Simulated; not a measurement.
Results of a calculation; reference values are marked as such.
Species: Lv I. Configuration: [Rn] 5f14 6d10 7s2 7p4 (a chosen configuration; the ground configuration is not known). Code: a radial shooting solver on a logarithmic mesh with Libxc functionals. Model: scalar-relativistic Kohn-Sham, PBE, spin-unpolarised, spherical densities, point nucleus.

Normalised radial functions P(r) = r R(r), r in bohr:

| r | 6s | 6p | 7s |
|---|---|---|---|
| 0.0007001 | 0.1630 | 0.0046 | 0.0662 |
| 0.0009642 | 0.1838 | 0.0073 | 0.0746 |
| 0.001328 | 0.2030 | 0.0118 | 0.0824 |
| 0.001829 | 0.2175 | 0.0189 | 0.0883 |
| 0.002498 | 0.2224 | 0.0296 | 0.0903 |
| 0.00344 | 0.2114 | 0.0465 | 0.0858 |
| 0.004738 | 0.1757 | 0.0718 | 0.0713 |
| 0.006524 | 0.1068 | 0.1077 | 0.0433 |
| 0.008985 | 0.0009 | 0.1550 | 0.0003 |
| 0.01237 | -0.1322 | 0.2089 | -0.0537 |
| 0.01704 | -0.2569 | 0.2534 | -0.1043 |
| 0.02347 | -0.3048 | 0.2560 | -0.1237 |
| 0.03232 | -0.1961 | 0.1714 | -0.0793 |
| 0.0445 | 0.0849 | -0.0240 | 0.0350 |
| 0.06129 | 0.3769 | -0.2631 | 0.1532 |
| 0.08372 | 0.3581 | -0.3452 | 0.1442 |
| 0.1153 | -0.1210 | -0.0796 | -0.0518 |
| 0.1588 | -0.5676 | 0.3737 | -0.2297 |
| 0.2187 | -0.1957 | 0.3987 | -0.0688 |
| 0.3011 | 0.6646 | -0.2481 | 0.2754 |
| 0.4147 | 0.5526 | -0.6754 | 0.1824 |
| 0.5711 | -0.6710 | -0.0265 | -0.3263 |
| 0.7865 | -1.3616 | 0.9642 | -0.3887 |
| 1.083 | -0.9246 | 1.1456 | 0.2380 |
| 1.492 | -0.2998 | 0.6401 | 0.8017 |
| 2.038 | -0.0483 | 0.1984 | 0.7918 |
| 2.806 | -0.0031 | 0.0306 | 0.4410 |
| 3.864 | -0.0001 | 0.0021 | 0.1461 |
| 5.322 | 0.0000 | 0.0000 | 0.0266 |
| 7.329 | 0.0000 | 0.0000 | 0.0023 |
| 10.09 | 0.0000 | 0.0000 | 0.0001 |

6s: eigenvalue -194.41 eV, 5 radial nodes at r = 0.00901, 0.0409, 0.108, 0.235, 0.485 bohr, <r> = 0.835 bohr, 90 % of the charge inside 1.17 bohr. 6p: eigenvalue -94.202 eV, 4 radial nodes at r = 0.0431, 0.122, 0.272, 0.576 bohr, <r> = 1.05 bohr, 90 % of the charge inside 1.49 bohr. 7s: eigenvalue -22.027 eV, 6 radial nodes at r = 0.00900, 0.0409, 0.108, 0.232, 0.468, 0.978 bohr, <r> = 1.94 bohr, 90 % of the charge inside 2.78 bohr.

Time and hardware: the run behind this needed 0.23 s of wall time on one thread (processor not recorded).
